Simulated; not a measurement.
Reaction (redistribution): `N[SiH2][CH2][GeH3]` + `C#CBF` → `C#C[SiH2]N` + `FB[CH2][GeH3]`

Calculated with an electronic-structure code (gas phase, PBE0-D4/def2-TZVP geometries, no zero-point term in ΔE). CBS: MP2 limit from def2 TZ/QZ plus the TZ coupled-cluster correction, frozen cores. DFT in def2-TZVPP. B3LYP here is the variant with VWN-RPA as its local correlation; programs differ in this. For Ge outer-core shells are correlated without core-valence functions, which leaves a few kJ/mol of doubt a bond. Scalar relativity is left out up to krypton. Each species was taken in one conformer, which may not be the lowest.

```
         level  ΔE (eV)
        PBE-D4    -0.09
      B3LYP-D4    -0.10
       ωB97X-V    -0.12
       ωB97M-V    -0.12
          PBE0    -0.13
MP2/def2-QZVPP    -0.13
  HF/CBS(def2)    -0.17
 MP2/CBS(def2)    -0.13
```

Q: What does CCSD(T)/CBS give? (Best estimate.)

A: The calculation gave: -0.12 eV. The listed levels differ from it by 0.03, 0.02, 0.00, 0.00, -0.01, -0.01, -0.05, -0.01 eV.

Largest T1 diagnostic among the species: 0.015.

The D4 term adds +0.05 eV with B3LYP and +0.03 eV with PBE0; it sums over pairs of atoms, weighted by their polarisabilities, and B3LYP, whose exchange is more repulsive, gets the larger term. In def2-TZVPP, CCSD(T) changes the Hartree–Fock value by +0.04 eV (the triples alone add +0.01 eV) and MP2 changes it by +0.03 eV.

CCSD(T)/CBS has its own doubt, a few kJ/mol and more with outer-core shells, so smaller differences from it don't rank the levels.

Wall-clock times of runs on species here (6 to 13 atoms): PBE-D4/def2-TZVPP single point (4 runs), 1.2 to 3.7 s each; wB97X-V/def2-TZVPP single point (4 runs), 3.1 to 11 s each; MP2/def2-QZVPP single point (4 runs), 6.5 to 34 s each; PBE0-D4/def2-TZVP vibrational analysis (3 runs), 37 s to 2.8 min each. They ran on 2 to 4 threads of various AMD EPYC, Arm Neoverse and Intel Xeon processors (where recorded). Some hosts were shared, and the program was a development build.
